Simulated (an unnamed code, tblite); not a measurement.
Methyldiphenylsulfonium salts: gap (eV) at several levels, gas phase, relaxed structures; the unnamed code, xTB through tblite. The structures are stationary points that may keep the symmetry of their start.

```csv
species,state,geometry,GFN1-xTB,GFN2-xTB,PBE-D4/def2-SVP,PBE-D4/def2-TZVP,r2SCAN-D4/def2-TZVP,PBE0-D4/def2-SVP
methyldiphenylsulfonium chloride (C13H13ClS),singlet,r2SCAN-D4/def2-SVP,2.96,1.98,2.27,2.60,2.99,4.30
methyldiphenylsulfonium hydroxide (C13H14OS),singlet,PBE0-D4/def2-SVP,3.22,2.94,3.01,3.20,3.56,5.16
methyldiphenylsulfonium nonaflate (C17H13F9O3S2),singlet,r2SCAN-D4/def2-SVP,3.28,3.27,2.52,2.77,3.24,5.03
```

(1) Estimate the rows for methyldiphenylsulfonium 2,4-difluorobenzenesulfonate (C19H16F2O3S2) (singlet, PBE-D4/def2-SVP geometry).

(1) 
```json
{"species": "methyldiphenylsulfonium 2,4-difluorobenzenesulfonate (C19H16F2O3S2)", "state": "singlet", "geometry": "PBE-D4/def2-SVP", "GFN1-xTB": "2.96", "GFN2-xTB": "2.58", "PBE-D4/def2-SVP": "2.26", "PBE-D4/def2-TZVP": "2.52", "r2SCAN-D4/def2-TZVP": "2.97", "PBE0-D4/def2-SVP": "4.70"}
```

Over the 4 species that have every level, the mean is 3.11 at GFN1-xTB, 2.69 at GFN2-xTB, 2.51 at PBE-D4/def2-SVP, 2.78 at PBE-D4/def2-TZVP, 3.19 at r2SCAN-D4/def2-TZVP, 4.80 at PBE0-D4/def2-SVP. Orbital gaps grow with the share of exact exchange and aren't one observable across functionals.

The unnamed code was a development build.
